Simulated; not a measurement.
A set of 12 reactions (group exchange), with CCSD(T)/CBS values in kJ/mol:

```json
{"reaction": "`CC(C)[CH2][AlH2]` + `CCC(C)C` → `CC(C)CCC(C)C` + `[CH3][AlH2]`", "ΔE": "-14.1"}
{"reaction": "`ClCC1CO1` + `BCl` → `ClBC1CO1` + `CCl`", "ΔE": "-33.8"}
{"reaction": "`C[CH](C)[GaH][CH](C)C` + `[NH2][InH][NH2]` → `C[CH](C)[In]([NH2])[NH2]` + `C[CH](C)[GaH2]`", "ΔE": "9.6"}
{"reaction": "`B[SiH](F)[SeH]` + `B[CH2][GeH3]` → `B[CH2][GeH2][SeH]` + `B[SiH2]F`", "ΔE": "24.8"}
{"reaction": "`OC(O)[SeH]` + `C=C(N)CN` → `C=C([SeH])CN` + `NC(O)O`", "ΔE": "-28.5"}
{"reaction": "`SB(S)Cl` + `C#CC` → `CC#CB(S)Cl` + H₂S", "ΔE": "13.5"}
{"reaction": "`O[SiH](O)[O][AlH2]` + `[AlH2][SeH]` → `[AlH2][AlH][SeH]` + `O[SiH](O)O`", "ΔE": "156.7"}
{"reaction": "`FCC[SiH2]Cl` + `C=CN(C)[SiH2]Cl` → `C=CN([SiH2]Cl)[SiH2]Cl` + `CCCF`", "ΔE": "-83.1"}
{"reaction": "`CBBN` + `N=CO` → `N=C(O)BN` + `BC`", "ΔE": "-43.0"}
{"reaction": "`O[BH][GaH2]` + `CB[TeH]` → `C[B]([GaH2])[TeH]` + `BO`", "ΔE": "-18.1"}
{"reaction": "`CB[SiH]([SiH3])Cl` + `B1B[SiH2]1` → `[SiH3]B1B[SiH2]1` + `CB[SiH2]Cl`", "ΔE": "-10.6"}
{"reaction": "`O[SiH](F)[AlH2]` + `FCCCl` → `O[SiH]([AlH2])CF` + `FCCl`", "ΔE": "235.2"}
```

Calculated with an electronic-structure code (gas phase, PBE0-D4/def2-TZVP geometries, no zero-point term in ΔE). CCSD(T)/CBS is the MP2 limit (def2-TZVPP, def2-QZVPP) plus CCSD(T) − MP2 in def2-TZVPP, frozen cores. This one scheme is used for every species. Functionals use def2-TZVPP. B3LYP here is the variant with VWN-RPA as its local correlation; programs differ in this. Elements past krypton have def2 core potentials. For Ga, Ge, In, Se, Te outer-core shells are correlated without core-valence functions, which leaves a few kJ/mol of doubt a bond. Scalar relativity is left out up to krypton. One conformer a species, not always the lowest. Close contacts that the SMILES don't draw, and that count in the energies: Se···B 2.25 Å in `B[SiH](F)[SeH]`.

Problem. Give the mean, mean absolute and largest difference (level minus CCSD(T)/CBS, kJ/mol) for: PBE-D4, PBE0-D4, B3LYP-D4, B2PLYP, PBE, PBE0, HF/def2-TZVPP, SCS-MP2/def2-TZVPP, CCSD/def2-TZVPP, CCSD(T)/def2-TZVPP, MP2/def2-QZVPP, HF/CBS(def2), MP2/CBS(def2), CCSD/CBS(def2). (Estimate.)

Solution. Computed: 
```
             level  mean  mean absolute  largest
            PBE-D4   2.0           12.8     29.8
           PBE0-D4   1.5            8.7    -18.3
          B3LYP-D4   0.9            5.3    -13.6
            B2PLYP   0.9            3.7      7.1
               PBE   2.4           13.4     29.2
              PBE0   2.0            9.3    -19.3
     HF/def2-TZVPP  -2.2           10.8    -61.4
SCS-MP2/def2-TZVPP  -0.6            4.1     11.6
   CCSD/def2-TZVPP  -0.6            2.7    -10.4
CCSD(T)/def2-TZVPP  -0.5            1.6     -3.5
    MP2/def2-QZVPP   0.6            4.0     12.0
      HF/CBS(def2)  -2.1           11.3    -61.7
     MP2/CBS(def2)   0.8            4.1     11.4
    CCSD/CBS(def2)  -0.1            1.8    -10.0
```

The largest T1 diagnostic in the set is 0.015, for `[SiH3]B1B[SiH2]1` (customary mark 0.02).

CCSD(T)/CBS is a level of theory with its own doubt, and the functionals carry their triple-zeta basis error, so these figures describe this set and don't rank the functionals.

Wall times of runs on species here (3 to 26 atoms): PBE-D4/def2-TZVPP single point (48 runs), 0.2 to 24 s each on 2 to 6 threads, plus one NVIDIA H100 GPU for 5 of the runs; PBE0-D4/def2-TZVPP single point (48 runs), 0.25 to 21 s each on 2 to 6 threads, plus one NVIDIA H100 GPU for 5 of the runs; CCSD(T)/def2-QZVPP single point (9 runs), 6.5 s to 9.2 min each on 2 to 4 threads, plus one NVIDIA H100 GPU for 2 of the runs; MP2/def2-QZVPP single point (38 runs), 6 to 68 s each on 2 to 6 threads, plus one NVIDIA H100 GPU for 6 of the runs; CCSD(T)/def2-TZVPP single point (48 runs), 0.3 s to 27 min each on 2 to 6 threads, plus one NVIDIA H100 GPU for 7 of the runs; PBE0-D4/def2-TZVP vibrational analysis (36 runs), 2.9 s to 8.3 min each on 2 to 4 threads, plus one NVIDIA H100 GPU for 2 of the runs. They ran on various AMD EPYC, Arm Neoverse and Intel Xeon processors (where recorded). Some hosts and some GPUs were shared with other jobs. The program was a development build.
